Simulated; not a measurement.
Bk2+, configuration [Rn] 5f9. Calculated with a radial shooting solver on a logarithmic mesh with Libxc functionals: scalar-relativistic Kohn-Sham, Wu-Cohen GGA, spin-unpolarised, spherical densities, finite nucleus; Fermi nuclear charge, rms radius 5.82 fm (estimated from 0.836 A^(1/3) + 0.57 fm).

Unscreened Slater integrals over Kohn-Sham orbitals (hartree).

integral,value
"F0(5f,5f)",0.75081
"F2(5f,5f)",0.36600
"F4(5f,5f)",0.23680
"F6(5f,5f)",0.17310
"F0(5f,6p)",0.60417
"F2(5f,6p)",0.26715
"G2(5f,6p)",0.18148
"G4(5f,6p)",0.13223
"F0(5f,6s)",0.70199
"G3(5f,6s)",0.22213
"F0(5f,5d)",0.89183
"F2(5f,5d)",0.41668
"F4(5f,5d)",0.26721
"G1(5f,5d)",0.49304
"G3(5f,5d)",0.30414
"G5(5f,5d)",0.21691
"F0(6p,6p)",0.53893
"F2(6p,6p)",0.29422
"F0(6p,6s)",0.59305
"G1(6p,6s)",0.36297
"F0(6p,5d)",0.66152
"F2(6p,5d)",0.21329
"G1(6p,5d)",0.060318
"G3(6p,5d)",0.057695
"F0(6s,6s)",0.67619
"F0(6s,5d)",0.79834
"G2(6s,5d)",0.13576
"F0(5d,5d)",1.1382
"F2(5d,5d)",0.60193
"F4(5d,5d)",0.41049

Derived for the open shells (J is the average intra-shell exchange parameter used in DFT+U). 5f: F4/F2 = 0.647, F6/F2 = 0.473, J = (286 F2 + 195 F4 + 250 F6)/6435 = 0.03017 hartree.

Run time: the calculation behind this took 0.16 s of wall time on one thread (processor not recorded).
